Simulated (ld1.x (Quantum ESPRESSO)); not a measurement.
**revPBE PAW dataset for barium (Ba), fully relativistic all-electron reference.**

ld1.x (Quantum ESPRESSO) 7.5 input, shortened:

```
&input
   title='Ba', zed=56., rel=2, dft='REVPBE', iswitch=3,
   config='[Xe] 5d0 6s2 6p0', rel_dist='average'
 /
 &inputp
   pseudotype=3, lpaw=.true., tm=.true., lloc=-1, rcloc=2.40,
   nlcc=.true.,
   which_augfun='PSQ', rmatch_augfun=1.25
 /
6
5S  1  0   2.00   0.00  2.10  2.75  0.0
6S  2  0   2.00   0.00  2.10  2.75  0.0
5P  2  1   6.00   0.00  2.65  2.90  0.0
6P  3  1   0.00   0.00  2.65  2.90  0.0
5D  3  2   0.00   0.00  1.75  2.40  0.0
5D  3  2   0.00   1.05  1.75  2.40  0.0
 &test
   configts(1)='5s2 5p6 5d0 6s2 6p0'
 /
```

Open shells are filled in proportion to 2j + 1 (rel_dist='average').

All-electron outer shells of the reference configuration (revPBE, scalar-relativistic, ld1.x):

```csv
shell,level (eV),outermost node (bohr),outermost maximum (bohr)
4p,-181.04,0.35,0.65
4d,-89.70,0.32,0.70
5s,-33.68,0.80,1.47
5p,-18.75,0.86,1.67
6s,-3.19,1.97,4.21
5d,-1.98,1.00,2.46
6p,-1.24,2.36,5.40
```

(1) Is a potential produced?

Results:

(1) No. ld1.x (Quantum ESPRESSO) 7.5 stopped with "new_paw_hamiltonian: negative rho": the spherical valence density built from the smooth waves and the augmentation charge turned negative at some radius.

Time and hardware: the run behind this lasted 0.21 s of wall time on one thread (processor not recorded).
